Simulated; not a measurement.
Reactions of CH8N2Si2, SMILES `N=C([SiH3])[SiH2]N`.

Program: an electronic-structure code. Geometries: PBE0-D4/def2-TZVP. ΔE: electronic, gas phase. CCSD(T)/CBS is the MP2 limit (def2-TZVPP, def2-QZVPP) plus CCSD(T) − MP2 in def2-TZVPP, frozen cores. This one scheme is used for every species. For Ge, Se outer-core shells are correlated without core-valence functions, which leaves a few kJ/mol of doubt a bond. Scalar relativity is left out up to krypton. Each species was taken in one conformer, which may not be the lowest.

```tsv
reaction	HF/CBS(def2) (eV)	CCSD(T)/CBS(def2) (eV)
`N=C([SiH3])[SiH2]N` + `[NH2][AlH2]` → `[AlH2][NH][SiH3]` + `N=C[SiH2]N`	-0.84	-0.64
`N=C([SiH3])[SiH2]N` + `[NH2][GeH2][OH]` → `N[SiH2][O][GeH2][NH2]` + `N=C[SiH3]`	-1.65	-1.42
`N=C([SiH3])[SiH2]N` + `C[SeH]` → `C[Se][SiH3]` + `N=C[SiH2]N`	-0.80	-0.74
`N=C([SiH3])[SiH2]N` + H₂ → `N=C[SiH2]N` + SiH₄	-0.65	-0.31
`N=C([SiH3])[SiH2]N` + NH₃ → `N=C(N)[SiH3]` + `N[SiH3]`	-0.11	0.09
`N=C([SiH3])[SiH2]N` + H–F → `N=C(F)[SiH3]` + `N[SiH3]`	-0.02	0.34
`N=C([SiH3])[SiH2]N` + NH₃ → `N=C(N)[SiH2]N` + SiH₄	-0.25	-0.11
`N=C([SiH3])[SiH2]N` + H₂ → `N=C([SiH3])[SiH3]` + NH₃	0.20	0.32
`N=C([SiH3])[SiH2]N` → `N=C[SiH2]N` + `[SiH2]`	2.06	2.35
`N=C([SiH3])[SiH2]N` → `N=C(N)[SiH3]` + `[SiH2]`	2.72	2.96
```

Largest T1 diagnostic: 0.014, for `[SiH2]`.

Wall times of runs on species here: PBE0-D4/def2-TZVP vibrational analysis (16 runs), 0.15 s to 4.4 min each. They ran on 2 to 4 threads of various AMD EPYC and Arm Neoverse processors (where recorded). Some shared hosts; development build.
